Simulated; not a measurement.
Consider the cleavage of the Si–Ge bond: `C#[C][GeH2][SiH3]` + `N[AsH2]` → `N[AsH][SiH3]` + `C#[C][GeH3]`.

Calculated with an electronic-structure code (gas phase, PBE0-D4/def2-TZVP geometries, no zero-point term in ΔE). CBS: MP2 limit from def2 TZ/QZ plus the TZ coupled-cluster correction, frozen cores. DFT in def2-TZVPP. B3LYP here is the variant with VWN-RPA as its local correlation; programs differ in this. For As, Ge outer-core shells are correlated without core-valence functions, which leaves a few kJ/mol of doubt a bond. Scalar relativity is left out up to krypton. Each species was taken in one conformer, which may not be the lowest.

`C#[C][GeH2][SiH3]`:

Cartesian coordinates in Å:
```
C -2.392 1.173 -0.748
C -1.221 1.065 -0.483
Ge 0.616 0.817 -0.054
Si 0.950 -1.469 0.518
H -3.426 1.279 -0.983
H 0.959 1.754 1.115
H 1.447 1.226 -1.280
H 0.574 -2.331 -0.632
H 0.112 -1.817 1.694
H 2.381 -1.696 0.853
```

`N[AsH2]`:

```xyz
6

N     0.311   -0.848   -0.318
As   -0.105    0.424    0.965
H     0.096   -0.577   -1.267
H     1.288   -1.100   -0.263
H    -1.610    0.381    0.731
H     0.019    1.721    0.151
```

`N[AsH][SiH3]`:

Cartesian coordinates in Å:
```
N -0.642 -1.609 0.258
As 0.572 -0.456 1.078
Si -0.061 1.440 -0.186
H -0.629 -2.515 0.707
H -0.488 -1.735 -0.734
H 1.828 -0.672 0.219
H 0.998 2.477 -0.060
H -1.341 1.977 0.342
H -0.238 1.092 -1.623
```

`C#[C][GeH3]`:

Cartesian coordinates in Å:
```
C 0.880 -0.339 1.768
C 0.351 -0.135 0.705
Ge -0.483 0.186 -0.971
H 1.349 -0.520 2.708
H -1.448 -0.967 -1.268
H -1.249 1.512 -0.892
H 0.601 0.263 -2.052
```

(1) Is it downhill or uphill in electronic energy at CCSD(T)/CBS, and by how much? (An estimate is asked.)

(2) What do these levels give: PBE-D4, r2SCAN-D4, B3LYP-D4, ωB97M-V, PBE, r2SCAN, B3LYP, HF/def2-TZVPP, MP2/def2-TZVPP, CCSD/def2-TZVPP, HF/def2-QZVPP, HF/CBS(def2)? (Estimate.)

Largest T1 diagnostic among the species: 0.013.

Results:

(1) The calculation gave: Downhill: ΔE = -6.9 kJ/mol.

(2) Computed: PBE-D4 -5.8, r2SCAN-D4 -6.6, B3LYP-D4 -6.7, ωB97M-V -7.6, PBE -5.1, r2SCAN -6.6, B3LYP -5.3, HF/def2-TZVPP -7.1, MP2/def2-TZVPP -8.8, CCSD/def2-TZVPP -5.5, HF/def2-QZVPP -7.3, HF/CBS(def2) -7.4 kJ/mol.

Wall times of runs on species here (6 to 10 atoms): PBE-D4/def2-TZVPP single point (4 runs), 1.4 to 3.4 s each on 2 to 4 threads; B3LYP-D4/def2-TZVPP single point (4 runs), 2.3 to 6.5 s each on 2 to 4 threads; B97M-V/def2-TZVPP single point (3 runs), 4.3 to 12 s each on 2 threads; wB97M-V/def2-TZVPP single point (4 runs), 6 to 16 s each on 2 to 4 threads; MP2/def2-QZVPP single point (4 runs), 11 to 25 s each on 2 to 4 threads; PBE0-D4/def2-TZVP vibrational analysis (3 runs), 45 s to 2.5 min each on 2 threads. They ran on Arm Neoverse V1 or Intel Xeon Platinum 8375C (where recorded). Some hosts were shared, so the times are rough. The program was a development build.
